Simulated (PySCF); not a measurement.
Order these species by their calculated properties.

Each SMILES stands for a single optimised conformer of the isolated species, non-relativistic unless stated. Electronic properties by PySCF.

The conformers computed, where there is a choice (atom-mapped SMILES and torsion angles):
- `[CH3:1][C:2]([CH3:3])([CH3:4])[GaH:5][Br:6]`: C1–C2–Ga5–Br6 178°
- `[F:1][CH2:2][C:3]1=[CH:4][CH2:5]1`: F1–C2–C3–C4 0°
- `[CH3:1][O:2][Si:3]([Cl:4])([O:5][CH3:6])[O:7][CH3:8]`: C1–O2–Si3–Cl4 -56°, O2–Si3–O5–C6 -177°, O2–Si3–O7–C8 65°
- `[CH3:1][CH:2]([CH3:3])[c:4]1[cH:5][cH:6][cH:7][s:8]1`: C1–C2–C4–C5 116°

The conformers of `F[C@@H]1C[C@@H]2C[C@H]1C[C@@H]2C(F)(F)F` aren't listed.

Question: Rank by smallest rotational constant, highest first (PBE0-D3(BJ)/def2-SVP).
A. `FC1CCC=1`
B. `F[C@H]1C=CC1`
C. `C=C1C[C@@H]1F`
D. `CO[Si](Cl)(OC)OC`
E. `FCC1=CC1`
F. `F[C@]12C[C@H]1C2`
G. `C[C]([GaH][Br])(C)C`

Answer: F (4.324 GHz), B (3.782 GHz), A (3.453 GHz), C (3.248 GHz), E (2.727 GHz), D (1.082 GHz), G (0.767 GHz).

Question: Rank by dipole moment, lowest first (wB97X-D/def2-SVPD at PBE0-D3(BJ)/def2-SVP geometries).
A. `c1ccsc1C(C)C`
B. `C[C](C)(C)[GaH][Br]`
C. `C1=CC[C@H]1F`
D. `CO[Si](Cl)(OC)OC`
E. `FCC1=CC1`
F. `FC1=CCC1`

Answer: D (0.05 D), A (0.78 D), E (1.31 D), F (1.55 D), C (2.00 D), B (2.68 D).

Q: By how much do the two ends of that ranking differ?

A: By 2.63 D, between `C[C](C)(C)[GaH][Br]` and `CO[Si](Cl)(OC)OC`.

Question: Rank by vertical ionisation energy, lowest first (ΔSCF wB97X-D/def2-SVPD at PBE0-D3(BJ)/def2-SVP geometries).
A. `CC(C)c1cccs1`
B. `F[C@H]1C=CC1`
C. `C[C](C)(C)[GaH][Br]`
D. `FC1=CCC1`

Answer: A (8.40 eV), C (9.22 eV), D (9.43 eV), B (10.06 eV).

Q: Give the two extremes of that set in kJ/mol.

A: `CC(C)c1cccs1`: 811 kJ/mol; `F[C@H]1C=CC1`: 970 kJ/mol.

Question: Rank by HOMO energy, highest first (wB97X-D/def2-SVPD at PBE0-D3(BJ)/def2-SVP geometries).
A. `CC(C)C1=CC=CS1`
B. `CO[Si](Cl)(OC)OC`
C. `FC1=CCC1`
D. `F[C@@H]1C[C@@H]2C[C@H]1C[C@@H]2C(F)(F)F`
E. `C[C](C)(C)[GaH][Br]`
F. `C1C=C[C@@H]1F`
G. `C=C1C[C@@H]1F`

Answer: A (-8.35 eV), C (-8.98 eV), E (-9.12 eV), F (-9.63 eV), G (-9.76 eV), B (-10.51 eV), D (-10.85 eV).

Question: Rank by HOMO–LUMO gap, highest first (wB97X-D/def2-SVPD at PBE0-D3(BJ)/def2-SVP geometries).
A. `[C@H]12C[C@@]2(C1)F`
B. `F[C@@H]1C[C@@H]2C[C@H]1C[C@@H]2C(F)(F)F`
C. `CC(C)c1cccs1`
D. `FC1=CCC1`
E. `C[C](C)(C)[GaH][Br]`
F. `C1[C@@H](CC=1)F`

Answer: B (12.95 eV), A (11.57 eV), D (11.39 eV), F (11.23 eV), C (9.75 eV), E (9.24 eV).

Q: Give the two extremes of that set in kcal/mol.

A: `C[C](C)(C)[GaH][Br]`: 213 kcal/mol; `F[C@@H]1C[C@@H]2C[C@H]1C[C@@H]2C(F)(F)F`: 299 kcal/mol.

Question: Rank by lowest triplet excitation (Tamm–Dancoff), highest first (TDA wB97X-D/def2-SVPD at PBE0-D3(BJ)/def2-SVP geometries).
A. `C=C1C[C@@H]1F`
B. `F[C@H]1C=CC1`
C. `F[C@@H]1C[C@@H]2C[C@H]1C[C@@H]2C(F)(F)F`
D. `C1[C@H]2C[C@@]12F`
E. `CC(C)c1cccs1`

Answer: C (8.82 eV), D (6.77 eV), B (4.37 eV), A (4.26 eV), E (3.76 eV).

Wall times: PBE0-D3(BJ)/def2-SVP geometry optimisation (7 runs, 10 to 17 atoms), 9.5 s to 3.5 min each on one thread; TDDFT wB97X-D/def2-SVPD (9 runs, 10 to 22 atoms), 18 s to 7 min each on 1 to 2 threads. They ran on Intel Xeon Platinum 8259CL (where recorded). This isn't a like-for-like benchmark. Some hosts were shared with other jobs.
